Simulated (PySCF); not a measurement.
Species: C5H12Si.
Numbering: `[CH3:1][C@H:2]1[CH2:3][C@H:4]([SiH3:5])[CH2:6]1` (hydrogens: H7, H8, H9 on C1; H10 on C2; H11, H12 on C3; H13 on C4; H14, H15, H16 on Si5; H17, H18 on C6)

Cartesian coordinates in Å at the PBE0-D3(BJ)/def2-SVP level; atoms count from 1:
```xyz
18
C5H12Si angstrom
C     -2.5912   -0.1570    0.1898
C     -1.0924   -0.2677    0.0263
C     -0.3990    0.5500   -1.0833
C      0.7630    0.8486   -0.1012
Si     2.2854   -0.2368   -0.3287
C     -0.1723    0.4182    1.0579
H     -3.1211   -0.5739   -0.6816
H     -2.9393   -0.7004    1.0829
H     -2.8994    0.8960    0.2969
H     -0.8061   -1.3288   -0.0692
H     -0.9677    1.4637   -1.3225
H     -0.1706    0.0349   -2.0309
H      1.0972    1.8989   -0.0719
H      1.8907   -1.6811   -0.3762
H      3.2427   -0.0503    0.8068
H      2.9887    0.0976   -1.6070
H      0.2421   -0.2056    1.8670
H     -0.6664    1.2883    1.5207
```

Level: PBE0/pcSseg-1 and CAM-B3LYP/def2-SVPD in PySCF, non-relativistic, on one gas-phase PBE0-D3(BJ)/def2-SVP geometry that isn't relaxed in the solvent. The solvent is an IEF-PCM continuum (Bondi radii, 1.10 Å for H, scaled by 1.2). Specific hydrogen bonds and non-electrostatic terms are outside this model.

Gas phase at PBE0/pcSseg-1: HOMO -8.09 eV, LUMO 0.95 eV, dipole 0.97 D.

What does the continuum do to the energy, the frontier levels and the dipole at PBE0/pcSseg-1 in chloroform and water?

```tsv
solvent	ε	E(solvent) − E(gas) (kcal/mol)	polarisation term (kcal/mol)	distortion of the solute (kcal/mol)	HOMO (eV)	LUMO (eV)	dipole (D)
chloroform	4.711	-0.54	-0.58	0.04	-7.97	1.02	1.13
water	78.36	-0.77	-0.83	0.06	-7.95	1.03	1.20
```

The first energy column is the sum of the next two and covers electrostatics alone. From chloroform to water the lowering changes by a factor 1.41, Onsager's factor (ε − 1)/(2ε + 1) by 1.38 and ε itself by 16.6.

Give the dipole vector in the frame of the coordinates (D, pointing from negative to positive charge), gas and water.

Gas (-0.88, 0.39, 0.12), solvent (-1.07, 0.52, 0.14). Its length changes by +24 % and its direction by 2°.

Gas phase at CAM-B3LYP/def2-SVPD: HOMO -9.41 eV, LUMO 1.26 eV, dipole 0.90 D.

What does the continuum do to the energy, the frontier levels and the dipole at CAM-B3LYP/def2-SVPD in chloroform?

| solvent | ε | E(solvent) − E(gas) (kcal/mol) | polarisation term (kcal/mol) | distortion of the solute (kcal/mol) | HOMO (eV) | LUMO (eV) | dipole (D) |
| --- | --- | --- | --- | --- | --- | --- | --- |
| chloroform | 4.711 | -0.58 | -0.62 | 0.04 | -9.28 | 1.36 | 1.08 |

How does the static polarisability (CAM-B3LYP/def2-SVPD, frozen core, with the continuum's full static response) change?

```
    medium  isotropic (au)  principal values (au)  ⟨r²⟩ of the electrons (bohr²)
       gas            86.2      77.0, 81.0, 100.6                          933.3
chloroform           107.1     98.4, 103.0, 119.8                          933.6
```

The isotropic value in chloroform is 1.24 times the gas-phase one; no cavity-field correction is applied. ⟨r²⟩ is taken about the centre of nuclear charge.

Wall time of the runs with 18 atoms in the input: PBE0/pcSseg-1 NMR shielding (3 runs), 27 to 32 s each; TDDFT CAM-B3LYP/def2-SVPD (2 runs), 58 s to 4 min each. They ran on one thread of Arm Neoverse V1. This isn't a like-for-like benchmark. The hosts were shared with other jobs, which can slow a run.
